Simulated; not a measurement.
Question: Method: scalar-relativistic Kohn-Sham, LDA (Slater exchange, Perdew-Wang correlation), spin-polarised, spherical densities, finite nucleus; open shells are filled with parallel spins first (spin-orbit coupling, left out, can overturn this in heavy ions); Fermi nuclear charge, rms radius of each element as measured or else 0.836 A^(1/3) + 0.57 fm; computed with a radial shooting solver on a logarithmic mesh with Libxc functionals. Response by self-consistent Sternheimer equations with the Hartree and adiabatic LDA kernel, the relativistic mass of each level held fixed and spin-orbit coupling left out. For heavy and open-shell atoms this level of theory can miss by tens of per cent. Estimate the static dipole polarisabilities of Es+ ([Rn] 5f11 7s1) and Pr+ ([Xe] 4f3 6s1) and the C6 coefficients of the three pairs.

Answer: alpha = 47.07 and 91.10 bohr^3; C6 = 411.5 (Es+-Es+), 567.6 (Es+-Pr+), 829.1 (Pr+-Pr+) hartree bohr^6.

Cost: of two timed runs behind this, the shorter took 2.7 s of wall time and the longer 4.2 s, on one thread (processor not recorded).
